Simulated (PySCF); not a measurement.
# Radial density of At²⁺ (astatine, charge +2)

BP86, [Xe] 4f14 5d10 6s2 6p3, high-spin 4S determinant. Computed with PySCF 2.14 in aug-cc-pwCVTZ-DK3 with one added diffuse shell each of s, d, f type (12s10p9d6f1g, 138 functions), with scalar relativity by spin-free X2C-1e.

```json
{"r (bohr)": "0.0145", "4πr²ρ (e/bohr)": "111.5", "4πr²(ρα − ρβ)": "0.0173"}
{"r (bohr)": "0.0244", "4πr²ρ (e/bohr)": "112.1", "4πr²(ρα − ρβ)": "0.0404"}
{"r (bohr)": "0.0411", "4πr²ρ (e/bohr)": "159.4", "4πr²(ρα − ρβ)": "0.0348"}
{"r (bohr)": "0.0691", "4πr²ρ (e/bohr)": "135.8", "4πr²(ρα − ρβ)": "-0.0069"}
{"r (bohr)": "0.116", "4πr²ρ (e/bohr)": "148.8", "4πr²(ρα − ρβ)": "0.0759"}
{"r (bohr)": "0.196", "4πr²ρ (e/bohr)": "103.4", "4πr²(ρα − ρβ)": "-0.0015"}
{"r (bohr)": "0.329", "4πr²ρ (e/bohr)": "105.8", "4πr²(ρα − ρβ)": "0.1343"}
{"r (bohr)": "0.553", "4πr²ρ (e/bohr)": "44.63", "4πr²(ρα − ρβ)": "0.1710"}
{"r (bohr)": "0.931", "4πr²ρ (e/bohr)": "24.85", "4πr²(ρα − ρβ)": "0.0406"}
{"r (bohr)": "1.57", "4πr²ρ (e/bohr)": "7.425", "4πr²(ρα − ρβ)": "1.1132"}
{"r (bohr)": "2.63", "4πr²ρ (e/bohr)": "1.937", "4πr²(ρα − ρβ)": "1.3243"}
{"r (bohr)": "4.43", "4πr²ρ (e/bohr)": "0.08794", "4πr²(ρα − ρβ)": "0.0802"}
{"r (bohr)": "7.45", "4πr²ρ (e/bohr)": "0.0002503", "4πr²(ρα − ρβ)": "0.0002"}
```

Densities and radii are taken from the X2C orbitals without a picture-change correction, which distorts them close to the nucleus.

Spin-orbit coupling, which splits the p, d and f shells strongly at this Z, is absent. Spin-orbit coupling is strong in this species (close to jj coupling), so the high-spin LS determinant is a model state, not a physical level.

Question: Where is the radial spin density 4πr²(ρα − ρβ) most negative, and why is it negative at all?

Answer: Around r = 0.0691 bohr, down to -0.0069 e/bohr: exchange with the open shell polarises the paired shells in an unrestricted calculation.
